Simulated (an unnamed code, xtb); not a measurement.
# Two structures of CH3CuFGa

Structure X: a singlet given by its coordinates. Structure Y: `[CH3][Ga]([F])[Cu]`, a singlet. Both are isolated molecules in the gas phase, relaxed with B3LYP-D3(BJ)/def2-SVP.

X (Å):

```xyz
7

C    -1.7238    0.3607    0.6742
Cu    0.1292    0.4092    0.2482
F     1.9755    0.1176   -0.3069
Ga    1.3564   -1.6262   -0.8291
H    -1.9500   -0.4322    1.4064
H    -2.0124    1.3319    1.1148
H    -2.3411    0.1911   -0.2236
```

Close contacts (Å): C1–Cu2 1.90, Cu2–F3 1.95, Cu2–Ga4 2.61, F3–Ga4 1.92, C1–H5 1.10, C1–H6 1.10, C1–H7 1.10.

Y (Å):

```yaml
atoms:
  - { symbol: C, position_ang: [-1.4972, -1.8787, -0.6805] }
  - { symbol: Cu, position_ang: [-1.7428, 1.0418, 1.9964] }
  - { symbol: F, position_ang: [-3.4340, 0.5039, -0.9458] }
  - { symbol: Ga, position_ang: [-2.1731, -0.1862, 0.1141] }
  - { symbol: H, position_ang: [-1.1569, -1.6778, -1.7093] }
  - { symbol: H, position_ang: [-2.3296, -2.5998, -0.7304] }
  - { symbol: H, position_ang: [-0.6725, -2.3153, -0.0988] }
```

Quicker runs give these differences E(Y) − E(X): GFN2-xTB +0.745 eV; HF/STO-3G −2.236 eV (at GFN2-xTB geometries); r2SCAN-D4/def2-SVP +0.504 eV (at GFN2-xTB geometries).

**Question.** Estimate which is lower in electronic energy at CCSD(T)/def2-SVP + ΔMP2/def2-TZVPP, and by roughly how much.

**Answer.** Too close to call at this level: CCSD(T)/def2-SVP + ΔMP2/def2-TZVPP gives E(Y) − E(X) = −0.025 eV.

The same difference at several levels:

```csv
level,geometry,E(Y) − E(X) (eV),departure from the last row (eV),"job, with rough time for the two"
GFN2-xTB,GFN2-xTB,+0.745,+0.770,optimisation
HF/STO-3G,GFN2-xTB,−2.236,−2.211,"single point, 12 s"
r2SCAN-D4/def2-SVP,GFN2-xTB,+0.504,+0.528,"single point, 5.6 s"
B3LYP-D3(BJ)/def2-SVP,B3LYP-D3(BJ)/def2-SVP,+0.359,+0.384,"optimisation, 2.3 min"
HF/def2-SVP,B3LYP-D3(BJ)/def2-SVP,−0.575,−0.550,part of the CCSD(T) run
MP2/def2-SVP,B3LYP-D3(BJ)/def2-SVP,+0.177,+0.202,part of the CCSD(T) run
CCSD(T)/def2-SVP,B3LYP-D3(BJ)/def2-SVP,+0.100,+0.125,single point
CCSD(T)/def2-SVP + ΔMP2/def2-TZVPP,B3LYP-D3(BJ)/def2-SVP,−0.025,,"single point, 67 s"
```

The largest departure from CCSD(T)/def2-SVP + ΔMP2/def2-TZVPP is that of HF/STO-3G, 2.211 eV. The last row adds to CCSD(T) the change of the MP2 difference between the two basis sets, here −0.125 eV.

With harmonic frequencies from B3LYP-D3(BJ)/def2-SVP (ideal gas, rigid rotor, one conformer each, 400 K, 1 atm): on the last row, ΔE + ΔZPE = −0.010 eV. A mode under 50 cm⁻¹ makes harmonic enthalpies and free energies unreliable, so none is given.

The T1 diagnostic of structures X and Y is large, so the coupled-cluster value is less sure. The correlated steps freeze 16 core orbitals; the filled d shell of Ga is correlated; the last core shell of Cu is correlated, in a basis made for valence electrons. Programs: unnamed code, xtb 6.7.1; the last row on 2 threads of Arm Neoverse V1 on a shared host.
